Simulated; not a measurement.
At XII, 74 electrons, occupied as [Xe] 4f14 5d6. Method: Dirac Kohn-Sham, BLYP, spin-unpolarised, spherical densities, finite nucleus; open shells fill j = l - 1/2 first; Fermi nuclear charge, rms radius 5.5391 fm; computed with a radial shooting solver on a logarithmic mesh with Libxc functionals.

Normalised radial functions P(r) = r R(r) (large component), r in bohr:

| r | 4f5/2 |
|---|---|
| 0.001547 | 0.0000 |
| 0.001773 | 0.0000 |
| 0.002031 | 0.0000 |
| 0.002327 | 0.0000 |
| 0.002666 | 0.0000 |
| 0.003055 | 0.0000 |
| 0.0035 | 0.0000 |
| 0.004009 | 0.0000 |
| 0.004593 | 0.0000 |
| 0.005263 | 0.0000 |
| 0.006029 | 0.0000 |
| 0.006908 | 0.0001 |
| 0.007978 | 0.0001 |
| 0.00914 | 0.0002 |
| 0.01047 | 0.0003 |
| 0.012 | 0.0005 |
| 0.01374 | 0.0008 |
| 0.01575 | 0.0013 |
| 0.01804 | 0.0021 |
| 0.02067 | 0.0033 |
| 0.02368 | 0.0052 |
| 0.02713 | 0.0083 |
| 0.03108 | 0.0130 |
| 0.03561 | 0.0201 |
| 0.0408 | 0.0310 |
| 0.04712 | 0.0482 |
| 0.05398 | 0.0723 |
| 0.06185 | 0.1067 |
| 0.07085 | 0.1550 |
| 0.08118 | 0.2209 |
| 0.093 | 0.3083 |
| 0.1066 | 0.4205 |
| 0.1221 | 0.5591 |
| 0.1399 | 0.7228 |
| 0.1602 | 0.9062 |
| 0.1836 | 1.0989 |
| 0.2103 | 1.2853 |
| 0.241 | 1.4461 |
| 0.2783 | 1.5661 |
| 0.3188 | 1.6132 |
| 0.3653 | 1.5855 |
| 0.4185 | 1.4836 |
| 0.4794 | 1.3185 |
| 0.5493 | 1.1094 |
| 0.6293 | 0.8801 |
| 0.721 | 0.6551 |
| 0.826 | 0.4545 |
| 0.9464 | 0.2914 |
| 1.084 | 0.1709 |
| 1.242 | 0.0907 |
| 1.435 | 0.0409 |
| 1.644 | 0.0168 |
| 1.883 | 0.0060 |
| 2.157 | 0.0018 |
| 2.472 | 0.0004 |
| 2.832 | 0.0001 |
| 3.244 | 0.0000 |

4f5/2: eigenvalue -378.30 eV, 0 radial nodes, <r> = 0.412 bohr, 90 % of the charge inside 0.648 bohr.

The run behind this needed 0.17 s on one thread (processor not recorded).
